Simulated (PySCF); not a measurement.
Start geometry of `CC(C)(C)[SiH2]CN` from GFN2-xTB (Å):
```
atom  x, y, z in Å
C1    -1.1942    0.6611    1.1428
C2    -0.8892   -0.1277   -0.1184
C3    -0.7251    0.8378   -1.2996
C4    -2.0160   -1.0623   -0.4246
Si5    0.7079   -1.1574    0.1462
C6     2.1577   -0.0681    0.7707
N7     2.4504    0.9989   -0.1748
H8    -2.1336    1.2373    0.9994
H9    -1.3269    0.0413    2.0236
H10   -0.4307    1.4059    1.3548
H11   -0.5283    0.2902   -2.2047
H12   -1.5980    1.4425   -1.4231
H13    0.1059    1.5177   -1.1208
H14   -2.2435   -1.7418    0.4163
H15   -1.8474   -1.6708   -1.3076
H16   -2.9628   -0.4820   -0.5903
H17    1.1090   -1.7735   -1.1127
H18    0.4607   -2.1912    1.1677
H19    3.0350   -0.7202    0.9668
H20    1.8839    0.4004    1.7321
H21    3.1916    1.5799    0.1455
H22    2.7285    0.5863   -1.0758
```

Task: What comes out of this run: PBE0-D3(BJ)/def2-SVP geometry optimisation, gas phase (PySCF)?

Result: 
```
atom  x, y, z in Å
C1    -1.1589    0.6886    1.1158
C2    -0.8845   -0.1253   -0.1515
C3    -0.7034    0.8218   -1.3425
C4    -2.0431   -1.0889   -0.4204
Si5    0.7098   -1.1400    0.1011
C6     2.1334   -0.1034    0.8068
N7     2.4091    1.0799    0.0068
H8    -2.1025    1.2534    1.0110
H9    -1.2591    0.0468    2.0071
H10   -0.3563    1.4188    1.3040
H11   -0.5272    0.2671   -2.2786
H12   -1.6142    1.4308   -1.4865
H13    0.1460    1.5025   -1.1798
H14   -2.2197   -1.7686    0.4288
H15   -1.8625   -1.7086   -1.3143
H16   -2.9781   -0.5267   -0.5949
H17    1.1283   -1.7405   -1.2104
H18    0.4582   -2.2601    1.0669
H19    3.0034   -0.7741    0.9804
H20    1.8016    0.2124    1.8120
H21    3.1634    1.6303    0.4126
H22    2.7173    0.8188   -0.9279
```

The energy falls by 0.164 eV over 6 energy and gradient evaluations, the largest force component goes from 0.0289 to 3.8e-04 Eh/bohr, and the atoms move by 0.107 Å rms after alignment. The bond that changes most is Si5–H17 (SiH2 silicon to Si–H hydrogen), which lengthens by 0.044 Å. Bonds longer at the end by more than 0.005 Å: 11 of 21; shorter: 5. Among the angles that change most is Si5–C6–H20, from 109.7° to 105.6°. Rotational constants go from 3024, 1392, 1266 to 3008, 1397, 1268 MHz. The orientation of the end geometry is arbitrary; only internal coordinates are fixed.

The run used 177 basis functions and 37 SCF cycles in all. Time: 2.6 min of wall time; peak memory 0.74 GiB. Hardware: one thread, Arm Neoverse N1 (aarch64), shared host.

Stationary, but not proved a minimum. The numbers are those of one conformer.
